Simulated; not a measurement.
ClFGeH4OSi, SMILES `F[SiH2][O][GeH2][Cl]`. Charge 0, multiplicity 1.

Cartesian coordinates in Å:
```
F 1.804 0.722 -1.267
Si 0.232 0.992 -1.190
O -0.503 -0.265 -0.473
Ge -0.387 -1.150 1.048
Cl 0.120 0.258 2.586
H -0.281 1.083 -2.572
H 0.047 2.240 -0.418
H 0.746 -2.172 0.947
H -1.779 -1.708 1.339
```

**Question.** What are the harmonic wavenumbers in cm⁻¹ at PBE0-D4/def2-TZVP (finite differences of forces, unscaled)? (An estimate is asked.)

**Answer.** Computed: 22, 46, 76, 213, 334, 428, 520, 553, 657, 706, 740, 783, 855, 871, 946, 979, 1060, 2196, 2211, 2260, 2269.

**Question.** Is this a minimum?

**Answer.** Yes, all 21 modes are real.

**Question.** Give the ideal-gas thermochemistry at 298.15 K and 1 bar (rigid rotor, harmonic oscillator; point group C1, symmetry number 1).

**Answer.** Zero-point energy 112.0 kJ/mol; H(298) − E = 134.5 kJ/mol; entropy 388.0 J/(mol·K), of which translation 173.3, rotation 121.0, vibration 93.8; G(298) − E = 18.8 kJ/mol. Modes under 100 cm⁻¹ are hindered rotations or soft bends, so the harmonic entropy is rough.

**Question.** And at 400, 500, 600, 800 and 1000 K?

**Answer.** 
| T (K) | H − E (kJ/mol) | S (J/mol/K) | G − E (kJ/mol) |
| --- | --- | --- | --- |
| 400 | 146.8 | 423.5 | -22.6 |
| 500 | 160.5 | 454.1 | -66.5 |
| 600 | 175.5 | 481.3 | -113.3 |
| 800 | 208.0 | 528.0 | -214.4 |
| 1000 | 243.0 | 567.0 | -324.0 |

**Question.** Rotational constants (cm⁻¹)?

**Answer.** 0.1068, 0.03792, 0.03184.

Wall times of runs on this molecule (9 atoms): PBE0-D4/def2-TZVP relaxation, 41 s; PBE0-D4/def2-TZVP vibrational analysis, 2.7 min. They ran on 4 threads of Intel Xeon Platinum 8488C (where recorded). Some hosts were shared with other jobs. The program was a development build.
